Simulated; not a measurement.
Someone proposes this structure and relaxes it. Si(Me)4 (intended: bonds 12 C–H, 4 C–Si), positions of Si2 and C3 exchanged.

```xyz
17

C     -0.4085    -1.2131    -1.4162
Si     0.0082     1.7859    -0.6743
C      0.0000     0.0000     0.0000
C     -1.3183    -0.1562     1.3718
C      1.7187    -0.4166     0.7188
H     -1.3823    -1.0036    -1.8487
H     -0.4214    -2.2409    -1.0661
H      0.3238    -1.1499    -2.2155
H      0.2378     2.5035     0.1076
H     -0.9572     2.0561    -1.0918
H      0.7489     1.9098    -1.4586
H     -2.3105     0.0747     0.9958
H     -1.3496    -1.1626     1.7784
H     -1.1155     0.5221     2.1951
H      1.7489    -1.4283     1.1122
H      2.4941    -0.3373    -0.0373
H      1.9830     0.2564     1.5289
```
Charge 0, spin multiplicity 3.

Level of theory: PBE0/def2-TZVP, unrestricted as run.

Convergence was not reached. Cause: geometry relaxation did not converge after 150 steps: max|allowed force component| = 3.31e-2 eV/Å (threshold 4.0e-3). Raise `relax.max_steps` over both its present limit and 150, loosen `relax.f_tol`, or start from a geometry closer to equilibrium. Where ….

It made 150 energy evaluations.

Keys are those of the program.
